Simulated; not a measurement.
Ionisation ladder of fermium, from Fm to Fm21+. Each ion is in the ground configuration listed by NIST, and IE = E(next ion) - E(this ion). Method: scalar-relativistic Kohn-Sham, exchange-only LDA, spin-polarised, spherical densities, point nucleus; open shells are filled with parallel spins first (spin-orbit coupling, left out, can overturn this in heavy ions); computed with a radial shooting solver on a logarithmic mesh with Libxc functionals.

species,configuration,E (hartree),"IE, Delta-SCF (eV)","IE, NIST (eV)",kind,error (eV)
Fm,[Rn] 5f12 7s2,-34706.0686,5.685,6.5,semi-emp.,-0.815
Fm+,[Rn] 5f12 7s1,-34705.8597,12.349,12.4,semi-emp.,-0.051
Fm2+,[Rn] 5f12,-34705.4059,24.921,23.2,semi-emp.,+1.721
Fm3+,[Rn] 5f11,-34704.4901,40.339,39.3,semi-emp.,+1.039
Fm4+,[Rn] 5f10,-34703.0076,57.125,55,theory,+2.125
Fm5+,[Rn] 5f9,-34700.9083,75.064,74,theory,+1.064
Fm6+,[Rn] 5f8,-34698.1498,94.015,93,theory,+1.015
Fm7+,[Rn] 5f7,-34694.6948,119.59,120,theory,-0.4
Fm8+,[Rn] 5f6,-34690.2999,140.79,136,theory,+4.8
Fm9+,[Rn] 5f5,-34685.1260,162.77,162,theory,+0.8
Fm10+,[Rn] 5f4,-34679.1442,156.49,185,theory,-28.5
Fm11+,[Hg] 5f7 6p2,-34673.3932,193.86,209,theory,-15.1
Fm12+,[Hg] 5f6 6p2,-34666.2690,217.30,237,theory,-19.7
Fm13+,[Hg] 5f5 6p2,-34658.2834,229.95,257,theory,-27.1
Fm14+,[Hg] 5f5 6p1,-34649.8331,247.45,276,theory,-28.6
Fm15+,[Hg] 5f5,-34640.7396,282.29,300,theory,-17.7
Fm16+,[Hg] 5f4,-34630.3656,307.98,326,theory,-18.0
Fm17+,[Hg] 5f3,-34619.0473,334.28,351,theory,-16.7
Fm18+,[Hg] 5f2,-34606.7628,361.15,377,theory,-15.9
Fm19+,[Hg] 5f1,-34593.4909,388.56,402,theory,-13.4
Fm20+,[Hg],-34579.2115,435.32,430,theory,+5.3
Fm21+,[Xe] 4f14 5d10 6s1,-34563.2138,458.82,453,theory,+5.8

Reference values: NIST Atomic Spectra Database (exp. = measured, semi-emp. = semi-empirical, theory = theoretical value adopted there). The ionisation energy per charge of the ion left behind rises most, in proportion, at Fm2+ ([Rn] 5f12), from 6.175 to 8.307 eV. Against the entries that are not theoretical the mean signed error is -0.7 % and the largest -12.5 %. Open shells are spherical and high-spin; term and fine-structure splittings are not resolved. Spin-orbit splitting is averaged out at the scalar-relativistic level. Where the value falls from one ion to the next, the NIST configurations are not the lowest of this model.

Run times: 23 timed runs behind this took 0.32 to 0.44 s of wall time each (median 0.37 s), on one thread (processor not recorded).
